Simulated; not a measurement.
A nudged elastic band was laid between two geometries of C3H11ClSi2 (17 atoms, charge 0, multiplicity 1).

Level of theory: RKS PBE-D4/STO-3G.

```
movable images  : 7
climbing image  : yes
spring          : 5.0 eV/Å²
optimiser       : quadratic models (default)
start path      : through a guess of the saddle point
force threshold : 0.03 eV/Å
iteration limit : 60
end points      : relaxed
```

Initial state:

```xyz
17
Properties=species:S:1:pos:R:3
C -0.874 -0.874 -1.446
Si 0.445 -0.626 -0.132
C 0.105 0.879 0.941
Si -1.540 0.846 1.855
C 2.128 -0.419 -0.988
Cl 2.149 1.093 -2.070
H -1.873 -0.993 -0.995
H -0.667 -1.773 -2.051
H -0.912 -0.010 -2.130
H 0.556 -1.822 0.696
H 0.922 0.980 1.676
H 0.149 1.779 0.304
H -1.688 2.033 2.684
H -1.614 -0.330 2.709
H -2.645 0.796 0.910
H 2.962 -0.288 -0.269
H 2.377 -1.271 -1.653
```

Final state:

```xyz
17
Properties=species:S:1:pos:R:3
C -0.890 -1.009 -1.447
Si 0.423 -0.566 -0.173
C -0.009 1.011 0.751
Si -1.505 0.871 1.884
C 2.063 -0.330 -1.102
Cl 3.427 0.176 0.054
H -1.869 -1.167 -0.963
H -0.629 -1.935 -1.985
H -1.012 -0.207 -2.194
H 0.599 -1.674 0.757
H 0.871 1.311 1.347
H -0.180 1.821 0.021
H -1.766 2.139 2.549
H -1.275 -0.150 2.895
H -2.684 0.498 1.117
H 2.412 -1.259 -1.597
H 2.007 0.468 -1.872
```

**Question.** What changes between the two ends?

**Answer.** No bond is made or broken. The dihedral C3–Si2–C5–Cl6 goes from -60 to 56°.

**Question.** What energy profile does the band end with?

**Answer.** It converged. The highest image is number 4 of 0 to 8, 7.0 kJ/mol above the first end and 6.0 kJ/mol above the last; the last end lies 1.0 kJ/mol above the first. A vibrational analysis at the climbing image gives one clearly imaginary mode, 56i cm⁻¹: a first-order saddle point. Limits of this set-up: minimal basis.

```json
{"image": "0", "path coordinate (Å)": "0.00", "energy (kJ/mol)": "0.0", "dihedral C3–Si2–C5–Cl6 (°)": "-60"}
{"image": "1", "path coordinate (Å)": "0.58", "energy (kJ/mol)": "1.0", "dihedral C3–Si2–C5–Cl6 (°)": "-47"}
{"image": "2", "path coordinate (Å)": "1.15", "energy (kJ/mol)": "3.4", "dihedral C3–Si2–C5–Cl6 (°)": "-33"}
{"image": "3", "path coordinate (Å)": "1.73", "energy (kJ/mol)": "5.9", "dihedral C3–Si2–C5–Cl6 (°)": "-18"}
{"image": "4", "path coordinate (Å)": "2.31", "energy (kJ/mol)": "7.0", "dihedral C3–Si2–C5–Cl6 (°)": "-2"}
{"image": "5", "path coordinate (Å)": "2.83", "energy (kJ/mol)": "6.2", "dihedral C3–Si2–C5–Cl6 (°)": "13"}
{"image": "6", "path coordinate (Å)": "3.36", "energy (kJ/mol)": "4.2", "dihedral C3–Si2–C5–Cl6 (°)": "28"}
{"image": "7", "path coordinate (Å)": "3.89", "energy (kJ/mol)": "2.0", "dihedral C3–Si2–C5–Cl6 (°)": "42"}
{"image": "8", "path coordinate (Å)": "4.41", "energy (kJ/mol)": "1.0", "dihedral C3–Si2–C5–Cl6 (°)": "56"}
```

**Question.** What is the geometry of the highest image?

**Answer.** 
```xyz
17
Properties=species:S:1:pos:R:3
C -0.878 -0.952 -1.475
Si 0.411 -0.578 -0.158
C -0.004 1.000 0.773
Si -1.503 0.858 1.903
C 2.115 -0.459 -1.016
Cl 2.952 1.184 -0.792
H -1.873 -1.101 -1.024
H -0.624 -1.866 -2.036
H -0.959 -0.124 -2.199
H 0.489 -1.700 0.770
H 0.874 1.299 1.371
H -0.169 1.812 0.044
H -1.783 2.131 2.550
H -1.260 -0.145 2.929
H -2.676 0.456 1.141
H 2.831 -1.211 -0.626
H 2.037 -0.604 -2.113
```

**Question.** What are the harmonic wavenumbers there?

**Answer.** 56i, 42, 96, 117, 137, 169, 226, 245, 325, 580, 603, 683, 738, 759, 776, 811, 867, 882, 923, 945, 978, 1021, 1047, 1092, 1095, 1194, 1209, 1265, 1300, 1477, 1591, 1622, 1656, 1657, 2587, 2599, 2642, 2644, 3253, 3265, 3282, 3384, 3386, 3420, 3421 cm⁻¹.

Time of the run: 85 s on 1 thread of AMD EPYC 9R45 96-Core Processor (Zen 5), on a shared host, peak memory 0.15 GiB.
